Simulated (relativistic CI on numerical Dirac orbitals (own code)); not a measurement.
## Energy levels of At77+

Calculated at this level of theory: Dirac-Coulomb-Breit CI, KLI orbitals optimised for each configuration, QED by a radiative potential, unscaled Slater integrals (own radial code, finite nucleus).

Configuration list (outside the closed core 1s2): 2s2.2p4, 2s.2p5, 2p6, 2s2.2p3.3s, 2p5.3s, 2s2.2p3.3p, 2p5.3p, 2s2.2p3.3d, 2p5.3d, 2s.2p4.3s, 2s.2p4.3p, 2s.2p4.3d, 2s2.2p3.4s, 2s2.2p3.4p, 2s2.2p3.4d, 2s2.2p3.4f, 2s2.2p2.3s2, 2s2.2p2.3s.3p, 2s2.2p3.5s, 2s2.2p2.3s.3d, 2s.2p4.4s, 2s2.2p3.5p, 2s2.2p2.3p2, 2s2.2p3.5d, 2s2.2p3.5f, 2s2.2p3.5g, 2s.2p4.4p, 2s2.2p2.3p.3d, 2s.2p4.4d, 2s.2p4.4f, 2s.2p3.3s2, 2s2.2p2.3d2, 2s.2p3.3s.3p, 2s.2p3.3s.3d, 2s.2p3.3p2, 2s.2p3.3p.3d. Levels of other configurations are missing.

The lowest level is 2s2.2p4 3P_2, with 68 % of that term; Hund's rules for 2s2.2p4 give 3P with J = 2, in agreement.

| No. | Configuration | Term | J | E (eV) | % | Lifetime (s) |
| --- | --- | --- | --- | --- | --- | --- |
| 1 | 2s2.2p4 | 3P | 2 | 0.0 | 68 |  |
| 2 | 2s2.2p4 | 1S | 0 | 75.6 | 66 | 7.29e-03 |
| 3 | 2s2.2p4 | 3P | 1 | 2686.4 | 100 | 5.08e-12 |
| 4 | 2s2.2p4 | 1D | 2 | 2704.8 | 68 | 1.14e-11 |
| 5 | 2s.2p5 | 3P° | 2 | 3198.1 | 100 | 2.50e-14 |
| 6 | 2s.2p5 | 1P° | 1 | 3302.2 | 64 | 1.02e-14 |
| 7 | 2s2.2p4 | 3P | 0 | 5429.5 | 65 | 1.58e-12 |
| 8 | 2s.2p5 | 3P° | 0 | 5901.1 | 100 | 1.25e-14 |
| 9 | 2s.2p5 | 3P° | 1 | 5943.1 | 64 | 1.19e-14 |
| 10 | 2p6 | 1S | 0 | 6545.6 | 99 | 6.17e-15 |
| 11 | 2p3(2P°).3s | 3P° | 2 | 11405.1 | 49 | 4.21e-15 |
| 12 | 2p3(2P°).3s | 1P° | 1 | 11416.2 | 33 | 1.81e-15 |
| 13 | 2p3(2P°).3p | 3P | 1 | 11559.2 | 33 | 2.89e-13 |
| 14 | 2p3(2P°).3p | 3D | 2 | 11559.9 | 26 | 1.78e-13 |
| 15 | 2p3(2P°).3p | 3D | 3 | 12330.8 | 51 | 1.16e-13 |
| 16 | 2p3(4S°).3p | 3P | 1 | 12331.8 | 34 | 1.16e-13 |
| 17 | 2p3(2P°).3p | 3P | 2 | 12367.3 | 46 | 1.21e-13 |
| 18 | 2p3(2D°).3p | 3P | 0 | 12399.8 | 68 | 6.95e-14 |
| 19 | 2p3(2P°).3d | 3D° | 2 | 12473.3 | 33 | 3.55e-15 |
| 20 | 2p3(2P°).3d | 3F° | 3 | 12482.5 | 27 | 1.13e-14 |
| 21 | 2p3(2P°).3d | 3D° | 1 | 12487.5 | 36 | 1.35e-15 |
| 22 | 2p3(2P°).3d | 3P° | 0 | 12494.0 | 65 | 2.28e-13 |
| 23 | 2p3(2P°).3d | 3F° | 4 | 12658.6 | 52 | 2.20e-12 |
| 24 | 2p3(4S°).3d | 3D° | 2 | 12673.1 | 34 | 5.41e-16 |
| 25 | 2p3(2P°).3d | 3D° | 3 | 12691.1 | 49 | 2.40e-16 |
| 26 | 2p3(4S°).3d | 3D° | 1 | 12707.6 | 31 | 3.56e-16 |
| 27 | 2p3(4S°).3s | 5S° | 2 | 14075.8 | 55 | 7.79e-15 |
| 28 | 2p3(4S°).3s | 3S° | 1 | 14090.7 | 55 | 1.74e-15 |
| 29 | 2p3(2D°).3s | 3D° | 3 | 14099.9 | 100 | 5.97e-15 |
| 30 | 2p3(2D°).3s | 1D° | 2 | 14111.3 | 67 | 1.89e-15 |
| 31 | 2p3(2P°).3s | 3P° | 0 | 14169.2 | 100 | 4.11e-15 |
| 32 | 2p3(2P°).3s | 3P° | 1 | 14172.7 | 67 | 3.02e-15 |
| 33 | 2p3(4S°).3p | 5P | 1 | 14224.9 | 46 | 5.17e-13 |
| 34 | 2p3(2D°).3p | 3F | 2 | 14232.7 | 34 | 3.01e-13 |
| 35 | 2p3(2D°).3p | 3F | 3 | 14248.4 | 44 | 2.22e-13 |
| 36 | 2p3(2D°).3p | 3P | 2 | 14303.3 | 49 | 1.58e-13 |
| 37 | 2p3(2P°).3p | 3D | 1 | 14315.3 | 74 | 2.70e-13 |
| 38 | 2p3(2P°).3p | 3P | 0 | 14378.1 | 65 | 1.64e-13 |
| 39 | 2s.2p4(3P)<4P>.3s | 5P | 3 | 14516.7 | 69 | 1.09e-14 |
| 40 | 2s.2p4(3P)<4P>.3s | 3P | 2 | 14554.8 | 58 | 2.06e-15 |
| 41 | 2s.2p4(1S)<2S>.3s | 3S | 1 | 14652.6 | 65 | 3.52e-15 |
| 42 | 2s.2p4(3P)<2P>.3s | 1P | 1 | 14662.4 | 34 | 1.75e-15 |
| 43 | 2s.2p4(3P)<2P>.3s | 3P | 2 | 14671.7 | 58 | 6.24e-15 |
| 44 | 2s.2p4(3P)<4P>.3p | 5P° | 2 | 14679.8 | 29 | 2.55e-15 |
| 45 | 2s.2p4(3P)<4P>.3p | 3D° | 3 | 14679.9 | 41 | 1.05e-15 |

Energies count from the lowest computed level; ° marks odd parity; lifetimes are radiative, by E1, M1, E2, M2 decay to levels of this space only. Percentages are summed over parent terms; the parents shown are those of the largest component, closed shells are left out there, and <> holds an intermediate term.

The mean weight of the leading LS term, summed over parents, in these 45 levels is 57 %, and that of the leading jj configuration (from the same eigenvectors) 100 %, so jj coupling describes them better and the LS labels are nominal.

At this charge energies of transitions that change n are usually good to better than 1 %, and those within a shell (Δn = 0) to a few per cent.

LS names give the leading component of a level, which can be under half, so a name can repeat, a term be missing and a line seem to break the LS rules.

The run behind this took 4.8 s (wall time) on one thread (processor not recorded).
